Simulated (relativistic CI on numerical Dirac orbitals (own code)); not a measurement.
Calculated at this level of theory: Dirac-Coulomb-Breit CI, separate exchange-only KLI orbitals for each configuration, a model potential for QED, unscaled Slater integrals (own radial code, finite nucleus).

Configuration list (outside the closed core 1s2): 2s²2p², 2s2p³, 2p⁴, 2s²2p3s, 2s²2p3p, 2s²2p3d, 2p³3s, 2s2p²3s, 2p³3p, 2s²2p4s, 2p³3d, 2s2p²3p, 2s²2p4p, 2s²3s², 2s²2p4d, 2s²2p4f, 2s2p²3d, 2s²3s3p, 2s²3s3d, 2s²2p5s, 2s²3p², 2s²2p5p, 2s²2p5d, 2s²2p5f, 2s²2p5g, 2s²3p3d, 2s²3d², 2s2p3s², 2s2p²4s, 2s2p3s3p, 2s2p²4p, 2s2p²4d, 2s2p²4f, 2s2p3s3d, 2s2p3p², 2s2p3p3d. Levels of other configurations are missing.

At this charge energies of transitions that change n are usually good to better than 1 %, and those within a shell (Δn = 0) to a few per cent.

Outline of the computed level scheme of Mc CX. Lowest level of each configuration: 2s²2p² ³P0 at 0.0 eV; 2s2p³ ³P°2 at 13610.4 eV; 2p⁴ ³P2 at 27491.3 eV; 2s²2p3s ³P°0 at 33127.6 eV; 2s²2p3p ³D1 at 33256.8 eV; 2s2p²3s ⁵P1 at 33626.4 eV; 2s2p²3p ³P°1 at 33783.3 eV; 2s²2p3d ³F°2 at 37283.0 eV; 2s2p²3d ³D2 at 37788.1 eV.

Some strong electric-dipole decays among the lowest 39 levels: 2s²2p3d ³D°1 → 2s²2p² ³P0 (1.4e+16 s⁻¹); 2s2p²3d ³D3 → 2s2p³ ³P°2 (9.5e+15 s⁻¹); 2s²2p3d ³F°3 → 2s²2p² ¹D2 (9.5e+15 s⁻¹); 2s²2p3d ³P°2 → 2s²2p² ³P1 (8.6e+15 s⁻¹); 2s2p²3d ³D2 → 2s2p³ ¹P°1 (8.5e+15 s⁻¹); 2s2p²3p ³P°1 → 2s²2p² ³P0 (4.7e+15 s⁻¹); 2p⁴ ¹S0 → 2s2p³ ¹P°1 (2.7e+15 s⁻¹); 2s²2p3s ³P°0 → 2s²2p² ³P1 (2.6e+15 s⁻¹).

LS names give the leading component of a level, which can be under half, so a name can repeat, a term be missing and a line seem to break the LS rules.

The calculation behind this took 4.3 s (wall time) on one thread (processor not recorded).
